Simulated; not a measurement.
The numbers below are computed, except where a source is named.
Level of theory: scalar-relativistic Kohn-Sham, exchange-only LDA, spin-polarised, spherical densities, finite nucleus; open shells are filled with parallel spins first (spin-orbit coupling, left out, can overturn this in heavy ions); Fermi nuclear charge, rms radius of each element as measured or else 0.836 A^(1/3) + 0.57 fm (a radial shooting solver on a logarithmic mesh with Libxc functionals). Response by self-consistent Sternheimer equations with the Hartree and adiabatic exchange-only LDA kernel, the relativistic mass of each level held fixed and spin-orbit coupling left out. For heavy and open-shell atoms this level of theory can miss by tens of per cent. Estimate the static dipole polarisabilities of B ([He] 2s2 2p1) and Bi3+ ([Hg]) and the C6 coefficients of the three pairs.

Answer. alpha = 27.68 and 9.536 bohr^3; C6 = 140.5 (B-B), 76.40 (B-Bi3+), 58.72 (Bi3+-Bi3+) hartree bohr^6.

Time and hardware: of two timed runs behind this, the shorter needed 0.18 s of wall time and the longer 1.5 s, on one thread (processor not recorded).
